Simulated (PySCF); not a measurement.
# Spinor energies of Pa⁵⁺ (protactinium, charge +5)

Start: [Rn]. Calculated with PySCF 2.14 in dyall-v2z with one added diffuse shell each of s, p, d, f, g type (27s24p18d13f3g, 307 functions): generalised Hartree-Fock with the X2C-1e Hamiltonian and a Gaussian nucleus; spin-orbit coupling (SO) screened by Boettger's factors.

| spinor shell | electrons | ε, screened SO (eV) | weight of nominal j (screened SO) | rms radius, screened SO (bohr) |
| --- | --- | --- | --- | --- |
| 1s1/2 | 2 | -113283.7 | 1.000 | 0.0155 |
| 2s1/2 | 2 | -21306.1 | 1.000 | 0.0629 |
| 2p1/2 | 2 | -20517.4 | 1.000 | 0.0527 |
| 2p3/2 | 4 | -16889.4 | 1.000 | 0.0622 |
| 3s1/2 | 2 | -5484.1 | 1.000 | 0.160 |
| 3p1/2 | 2 | -5126.2 | 1.000 | 0.152 |
| 3p3/2 | 4 | -4282.7 | 1.000 | 0.171 |
| 3d3/2 | 4 | -3717.7 | 1.000 | 0.149 |
| 3d5/2 | 6 | -3545.1 | 1.000 | 0.154 |
| 4s1/2 | 2 | -1473.8 | 1.000 | 0.346 |
| 4p1/2 | 2 | -1311.8 | 1.000 | 0.346 |
| 4p3/2 | 4 | -1090.0 | 1.000 | 0.383 |
| 4d3/2 | 4 | -830.33 | 1.000 | 0.383 |
| 4d5/2 | 6 | -788.39 | 1.000 | 0.394 |
| 4f5/2 | 6 | -444.88 | 1.000 | 0.389 |
| 4f7/2 | 8 | -434.28 | 1.000 | 0.394 |
| 5s1/2 | 2 | -381.72 | 1.000 | 0.725 |
| 5p1/2 | 2 | -316.66 | 1.000 | 0.756 |
| 5p3/2 | 4 | -264.89 | 1.000 | 0.834 |
| 5d3/2 | 4 | -165.50 | 1.000 | 0.940 |
| 5d5/2 | 6 | -157.40 | 1.000 | 0.969 |
| 6s1/2 | 2 | -106.01 | 1.000 | 1.56 |
| 6p1/2 | 2 | -83.635 | 1.000 | 1.69 |
| 6p3/2 | 4 | -72.992 | 1.000 | 1.87 |

```tsv
quantity	screened SO
E (hartree)	-27255.19552
M_J	0
⟨J²⟩	0.000
⟨L²⟩	0.371
⟨S²⟩	0.371
```

Breit and QED terms are absent; they matter most for the inner s and p1/2 levels.

Densities and radii are taken from the X2C orbitals without a picture-change correction, which distorts them close to the nucleus.

Timing: the PySCF run behind this took 30 s on 8 threads of Intel Xeon 6975P-C. The host was shared with other jobs. Work shared with other runs, such as the integrals, isn't counted.
